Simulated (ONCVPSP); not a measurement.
Plane-wave convergence, ONCV potential for Kr (Z = 36)

Kr (Z = 36), optimised norm-conserving Vanderbilt (ONCV), made with ONCVPSP 4.0.1 (LDA (Perdew-Wang 92), scalar-relativistic). Core [Ar] 3d10, reference 4s2 4p5.5 (charge +0.5). Waves: 4s: rc 1.45 bohr, ncon 3, nbas 6, qcut 4.5 1/bohr, 3 projectors, debl 1.9 Ha; 4p: rc 1.50 bohr, ncon 4, nbas 8, qcut 4.3 1/bohr, 2 projectors, debl 1 Ha. Local part: polynomial inside 1.35 bohr (lpopt 2, dvloc0 0 Ha). Core correction: Teter function, fcfact 2, rcfact 1.05.

Problem. For each optimised wave give the share of its norm inside rc, the residual kinetic energy above qcut (Ha) and the cutoffs (Ha) for errors of 10, 1, 0.1 and 0.01 mHa per electron.

Solution.

```csv
wave,norm inside rc,residual KE,10 mHa,1 mHa,0.1 mHa,0.01 mHa
4s,0.473,5.7e-03,9.1,33.8,59.0,not reached
s projector 2,0.062,3.2e-03,8.1,12.4,38.3,73.5
s projector 3,0.076,1.8e-02,11.1,24.9,67.6,82.5
4p,0.335,4.4e-03,4.4,26.3,82.1,95.2
p projector 2,0.125,3.0e-03,4.3,18.2,103.2,123.6
```

The occupied waves need 34 Ha and 82 Ha for 1 and 0.1 mHa.

Time and hardware: the ONCVPSP run behind this took 2.8 s (wall time) on one thread (processor not recorded).
